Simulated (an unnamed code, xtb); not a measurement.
Final energies of C2H9FSi2 (drawn as C[C@@H]([SiH3])[SiH2]F), multiplicity 1 in kcal/mol relative to the start "bond Si3-H10 stretched by 1.4 A", each level at its own relaxed geometry (xtb for GFN2-xTB, else the unnamed code in def2-TZVP; the unnamed code runs restricted). A star marks a level that ends at another structure (bonds, symmetry or shape) than B3LYP (VWN5). An optimiser finds the nearest stationary point, so a lower structure may exist.

The structure taken as zero, at B3LYP (VWN5)/def2-TZVP:

```xyz
14

C      0.2970     1.5342    -0.2986
C      0.0345     0.0162    -0.4483
Si     1.3986    -1.0100     0.3677
Si    -1.6933    -0.4665     0.0703
F     -1.8616    -0.2749     1.6620
H      0.2604     1.8414     0.7488
H      1.2808     1.8111    -0.6856
H     -0.4452     2.1270    -0.8393
H      0.0764    -0.2526    -1.5149
H      1.1373    -2.4605     0.1978
H      1.4895    -0.7019     1.8146
H      2.7030    -0.6850    -0.2631
H     -2.7024     0.4079    -0.5728
H     -1.9749    -1.8866    -0.2384
```
Charge 0, spin multiplicity 1.

Some of these ends are very flat (a mode under 20 cm⁻¹), so their symmetry is not resolved and earns no star.

```
start                                                                                   ends at B3LYP (VWN5) as  GFN2-xTB     PBE  B3LYP (VWN5)
--------------------------------  -----------------------------------------------------------------------------  --------  ------  ------------
H14 moved onto C2                 complex of C2H8Si + FHSi (closest contact Si···H 2.7 Å), CC[SiH3].F[SiH] (C1)      37.6    43.3          42.7
bond Si3-H10 stretched by 1.4 A                                                                 same bonds (C1)       0.0     0.0           0.0
positions of C2 and F5 exchanged             complex of CH3F + H4Si + CH2Si (closest contact Si···F 3.0 Å) (C1)     78.4*  206.1*         201.1
```

* positions of C2 and F5 exchanged, GFN2-xTB: complex of C2H5FSi + H4Si (closest contact H···H 3.0 Å), FCC=[SiH2].[SiH4] (C1).
* positions of C2 and F5 exchanged, PBE: complex of CH3F + H4Si + CH2Si (closest contact Si···F 2.9 Å) (C1); against B3LYP (VWN5): another conformation or arrangement.

H14 moved onto C2 at B3LYP (VWN5), positions of C2 and F5 exchanged at B3LYP (VWN5): Distances between the pieces and their soft modes are only loosely converged.

The CH2Si piece at PBE and B3LYP (VWN5) is H2Si=C, with both hydrogens on silicon and a bare terminal carbon, not the more stable isomer H2C=Si.
